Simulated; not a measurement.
Reaction (ligand exchange at the Si–O bond): `CO[Si](O)(O)O[SiH3]` + `O[Si](O)(F)O[SiH3]` → `O[Si](F)(O[SiH3])O[SiH3]` + `CO[Si](O)(O)O`

Program: an electronic-structure code. Geometries: PBE0-D4/def2-TZVP. ΔE: electronic, gas phase. CCSD(T)/CBS is the MP2 limit (def2-TZVPP, def2-QZVPP) plus CCSD(T) − MP2 in def2-TZVPP, frozen cores. DFT in def2-TZVPP. B3LYP here is the variant with VWN-RPA as its local correlation; programs differ in this. One conformer a species, not always the lowest.

```
             level  ΔE (kJ/mol)  difference from CCSD(T)/CBS
            PBE-D4          7.7                          0.0
          B3LYP-D4          8.0                          0.3
           ωB97X-V          8.5                          0.8
           ωB97M-V          8.6                          0.9
            B2PLYP          8.0                          0.3
               PBE          7.5                         -0.2
              PBE0          7.9                          0.2
             B3LYP          7.7                          0.0
     HF/def2-TZVPP          8.6                          0.9
SCS-MP2/def2-TZVPP          7.9                          0.2
   CCSD/def2-TZVPP          8.5                          0.8
CCSD(T)/def2-TZVPP          8.6                          0.9
     HF/def2-QZVPP          8.2                          0.5
    MP2/def2-QZVPP          7.6                         -0.1
SCS-MP2/def2-QZVPP          7.3                         -0.4
     MP2/CBS(def2)          7.4                         -0.3
       CCSD(T)/CBS          7.7                            0
```

Largest T1 diagnostic among the species: 0.011.

CCSD(T)/CBS has its own doubt, a few kJ/mol and more with outer-core shells, so smaller differences from it don't rank the levels.

Wall-clock times of runs on species here (11 to 15 atoms): PBE-D4/def2-TZVPP single point (4 runs), 2.7 to 4.7 s each on 2 to 4 threads, plus one NVIDIA H100 GPU for 2 of the runs; PBE0-D4/def2-TZVP vibrational analysis (2 runs), 3.2 to 3.5 min each on 4 threads. They ran on various AMD EPYC and Arm Neoverse processors. The hosts and some GPUs were shared, so the times are rough. The program was a development build.
